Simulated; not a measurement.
Reactions of C₂H₆BFOSi, SMILES `OC1([SiH2]F)BC1`.

Gas-phase electronic energies from the program, PBE0-D4/def2-TZVP geometries. CCSD(T)/CBS is the MP2 limit (def2-TZVPP, def2-QZVPP) plus CCSD(T) − MP2 in def2-TZVPP, frozen cores. This one scheme is used for every species. DFT in def2-TZVPP. For Ge outer-core shells are correlated without core-valence functions, which leaves a few kJ/mol of doubt a bond. Scalar relativity is left out up to krypton. One conformer a species, not always the lowest.

| reaction | ωB97M-V (kJ/mol) | CCSD(T)/CBS(def2) (kJ/mol) |
| --- | --- | --- |
| `OC1([SiH2]F)BC1` + `C[NH][GeH3]` → `C[N]([GeH3])[SiH2]F` + `OC1BC1` | -72 | -73 |
| `OC1([SiH2]F)BC1` → `BO[SiH](F)C=C` | -360 | -374 |
| `OC1([SiH2]F)BC1` → `C[Si]1(F)CBO1` | -480 | -483 |
| `OC1([SiH2]F)BC1` + H–F → `OC1(F)BC1` + `F[SiH3]` | 66 | 79 |
| `OC1([SiH2]F)BC1` + `C[SiH2]O` → `C[SiH2]O[SiH2]F` + `OC1BC1` | -120 | -121 |
| `OC1([SiH2]F)BC1` → `O[SiH]1CB(F)C1` | -338 | -338 |
| `OC1([SiH2]F)BC1` + `N[SiH2][SiH3]` → `F[SiH2]N[SiH2][SiH3]` + `OC1BC1` | -68 | -70 |

Largest T1 diagnostic: 0.013, for `C[Si]1(F)CBO1`.

Wall-clock times of runs on species here: CCSD(T)/def2-TZVPP single point (14 runs), 0.25 s to 6.1 min each. They ran on 2 to 4 threads of various AMD EPYC and Arm Neoverse processors (where recorded), plus one NVIDIA H100 GPU for 2 of the runs. Some shared hosts and GPUs; development build.
